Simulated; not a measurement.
Isomers of C2H6FGa, relaxed with PBE0-D4/def2-TZVP; electronic energies, one conformer each and not always the lowest. Functionals use def2-TZVPP; CBS adds triple-zeta CCSD(T) − MP2 to the MP2 limit of def2-TZVPP and def2-QZVPP.

Outer-core shells of Ga are correlated without core-valence functions. Scalar relativity is left out up to krypton. Spin–orbit coupling is left out.

Question: Order them by energy at frozen-core CCSD(T)/CBS, lowest first. (An estimate is asked.)
A. `[CH3][GaH][CH2]F`
B. `C[CH](F)[GaH2]`
C. `[CH3][Ga]([CH3])[F]`

Answer: C (0.0 kcal/mol), A (54.6 kcal/mol), B (62.5 kcal/mol).

Question: How do PBE0-D4, MP2/CBS(def2), B2PLYP, ωB97M-V place them (kcal/mol, against `[CH3][Ga]([CH3])[F]`)? (Best estimate.)

Answer: The calculation gave: 
| isomer | PBE0-D4 | MP2/CBS(def2) | B2PLYP | ωB97M-V |
| --- | --- | --- | --- | --- |
| `C[CH](F)[GaH2]` | 59.3 | 66.2 | 62.1 | 59.6 |
| `[CH3][GaH][CH2]F` | 52.3 | 57.5 | 54.6 | 52.7 |

Wall times of runs on species here: PBE0-D4/def2-TZVP vibrational analysis (2 runs), 67 s to 1.9 min each. They ran on 4 threads of Arm Neoverse V1 (where recorded). Some shared hosts; development build.
